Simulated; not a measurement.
The numbers below are computed, except where a source is named.
Species: Po2+. Configuration: [Xe] 4f14 5d9.75 6s2 6p2 7s0.25 (fractional occupations, a model configuration).

Code: a radial shooting solver on a logarithmic mesh with Libxc functionals. Model: Dirac Kohn-Sham, exchange-only PBE, spin-unpolarised, spherical densities, point nucleus; open shells fill j = l - 1/2 first.

Energy parts (Ry):
| part | energy |
|---|---|
| total | -44483.0034 |
| kinetic | 52299.9786 |
| electron-nucleus | -112908.0880 |
| Hartree | 16927.8294 |
| exchange | -802.7235 |

Orbitals (lengths in bohr, moments of r in powers of bohr; <r^-3> diverges for s and p1/2; r(max) is where P^2 peaks):
orbital  occ.  eigenvalue (Ry)    r(max)  <r^-3>      <r>  small-component weight
1s1/2       2        -6845.279  0.009468       -  0.01553                1.03e-01
2s1/2       2        -1235.406   0.05545       -  0.06464                2.40e-02
2p1/2       2        -1187.353   0.04041       -  0.05291                2.40e-02
2p3/2       4        -1006.755   0.04836   25480  0.06208                2.10e-02
3s1/2       2        -300.8045    0.1561       -   0.1681                8.09e-03
3p1/2       2        -279.1161    0.1452       -   0.1587                8.04e-03
3p3/2       4        -238.5395    0.1612    6076   0.1754                7.15e-03
3d3/2       4        -203.2155    0.1249    1070   0.1521                7.04e-03
3d5/2       6        -194.6494    0.1293   863.7   0.1571                6.80e-03
4s1/2       2        -70.98117    0.3500       -   0.3699                2.82e-03
4p1/2       2        -61.51646    0.3472       -   0.3704                2.72e-03
4p3/2       4        -51.44816    0.3793    1516   0.4053                2.38e-03
4d3/2       4        -36.10964    0.3696   244.0   0.4079                2.17e-03
4d5/2       6        -34.23169    0.3793   192.3   0.4190                2.09e-03
4f5/2       6        -14.28099    0.3324   43.53   0.4261                1.73e-03
5s1/2       2        -13.94557    0.7537       -   0.8094                7.92e-04
4f7/2       8        -13.84159    0.3368   41.15   0.4321                1.70e-03
5p1/2       2        -10.61293    0.7866       -   0.8586                7.03e-04
5p3/2       4         -8.61052    0.8617   297.9   0.9457                5.93e-04
5d3/2       4         -3.91434    0.9802   34.12    1.145                4.06e-04
5d5/2    5.75         -3.65791     1.009   26.28    1.183                3.82e-04
6s1/2       2         -2.46266     1.758       -    1.972                1.47e-04
6p1/2       2         -1.70033     2.005       -    2.308                1.05e-04
6p3/2       0         -1.46510     2.237   34.26    2.574                8.47e-05
7s1/2    0.25         -0.79224     4.295       -    4.631                3.11e-05

The highest occupied level is 7s1/2 at -10.779 eV. The configuration is held as typed, so some empty levels lie below it. Summed over all electrons, <r^2> = 56.15 bohr^2, which gives a Langevin (diamagnetic) susceptibility term of -44.5 x 10^-6 cm^3/mol. The density falls to 0.001 e/bohr^3 at r = 4.09 bohr.

Time and hardware: the run behind this needed 0.26 s of wall time on one thread (processor not recorded).
